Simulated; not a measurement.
trans-Ge(py)2F4 (C₁₀H₁₀F₄GeN₂). The state is a singlet with charge 0. Geometry PBE-D4/def2-SVP; atoms count from 1.

```xyz
27

Ge   -0.0024    0.0047   -0.0061
N    -1.9537   -0.5183    0.3720
C    -2.3241   -1.8067    0.2567
C    -3.6414   -2.2002    0.5120
C    -4.5763   -1.2252    0.8927
C    -4.1667    0.1123    1.0059
C    -2.8330    0.4334    0.7350
H    -1.5258   -2.5004   -0.0449
H    -3.9247   -3.2578    0.4125
H    -5.6201   -1.5068    1.1007
H    -4.8701    0.9038    1.3015
H    -2.4242    1.4525    0.7978
N     1.9505    0.5245   -0.3801
C     2.8417    0.5014    0.6278
C     4.1796    0.8449    0.4106
C     4.5806    1.2169   -0.8819
C     3.6331    1.2341   -1.9170
C     2.3124    0.8776   -1.6270
H     2.4387    0.1978    1.6050
H     4.8929    0.8200    1.2468
H     5.6278    1.4917   -1.0819
H     3.9095    1.5195   -2.9420
H     1.5049    0.8625   -2.3735
F    -0.0183   -1.0082   -1.4985
F     0.0141    1.0172    1.4870
F     0.5616   -1.4165    0.9522
F    -0.5666    1.4254   -0.9636
```

Single mean-field runs in def2-TZVP are fitted with def2-universal-jkfit.

**Question.** Estimate the Mulliken populations from the PBE0/def2-TZVP orbitals of the program.

**Answer.** 
| atom | charge (e) |
| --- | --- |
| Ge1 | 1.22 |
| N2 | -0.12 |
| C3 | -0.03 |
| C4 | -0.08 |
| C5 | -0.12 |
| C6 | -0.08 |
| C7 | -0.03 |
| H8 | 0.17 |
| H9 | 0.15 |
| H10 | 0.14 |
| H11 | 0.15 |
| H12 | 0.17 |
| N13 | -0.12 |
| C14 | -0.03 |
| C15 | -0.08 |
| C16 | -0.12 |
| C17 | -0.08 |
| C18 | -0.03 |
| H19 | 0.17 |
| H20 | 0.15 |
| H21 | 0.14 |
| H22 | 0.15 |
| H23 | 0.17 |
| F24 | -0.46 |
| F25 | -0.46 |
| F26 | -0.46 |
| F27 | -0.46 |
Mulliken values and Mayer orders depend strongly on the basis.

**Question.** And the Mayer bond orders between bonded heavy atoms (over 0.3)?

**Answer.** Ge1–N2 0.59 (2.06 Å); Ge1–N13 0.59 (2.06 Å); Ge1–F24 0.80 (1.80 Å); Ge1–F25 0.80 (1.80 Å); Ge1–F26 0.79 (1.80 Å); Ge1–F27 0.80 (1.80 Å); N2–C3 1.35 (1.35 Å); N2–C7 1.35 (1.35 Å); C3–C4 1.40 (1.40 Å); C4–C5 1.43 (1.40 Å); C5–C6 1.43 (1.40 Å); C6–C7 1.40 (1.40 Å); N13–C14 1.35 (1.35 Å); N13–C18 1.35 (1.35 Å); C14–C15 1.40 (1.40 Å); C15–C16 1.43 (1.40 Å); C16–C17 1.43 (1.40 Å); C17–C18 1.40 (1.40 Å).
